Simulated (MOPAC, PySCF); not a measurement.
[Hf(F)2(OCH3)2], neutral singlet in the gas phase. 

Cartesian coordinates (Å):
```xyz
13

Hf    -0.2371     0.1166     0.2448
F     -0.0826    -1.8049     0.2722
F      1.2865     0.8768    -0.6595
O     -0.2819     0.7679     2.0533
C     -0.3958     1.2737     3.3465
H     -1.3688     1.7768     3.4901
H      0.4039     2.0076     3.5504
H     -0.3155     0.4622     4.0913
O     -1.8368     0.6034    -0.7043
C     -3.0240     0.9976    -1.3176
H     -3.6414     1.6041    -0.6310
H     -3.6157     0.1172    -1.6249
H     -2.8159     1.6029    -2.2176
```
Charge 0, multiplicity 1.

All levels are single points at this geometry (r2SCAN-D4/def2-SVP); Pople sets use spherical d functions. Orbital energies aren't observables, and empty levels follow the basis.

```csv
level,HOMO (eV),LUMO (eV),gap (eV),dipole (D),"vertical IE, Delta-SCF (eV)"
B3LYP-D3(BJ)/def2-TZVP in PySCF,-8.17,-0.55,7.62,3.23,–
TPSSh-D3(BJ)/def2-TZVP in PySCF,-7.56,-0.44,7.12,3.18,–
B3LYP/6-31G* (LANL2DZ on Hf) in PySCF,-7.94,-0.05,7.89,3.32,–
B3LYP/LANL2DZ in PySCF,-8.10,-0.23,7.86,4.16,–
BP86/6-31G* (LANL2DZ on Hf) in PySCF,-6.73,-0.52,6.21,3.24,–
PM7 in MOPAC,-11.54,-0.17,11.37,4.96,–
```
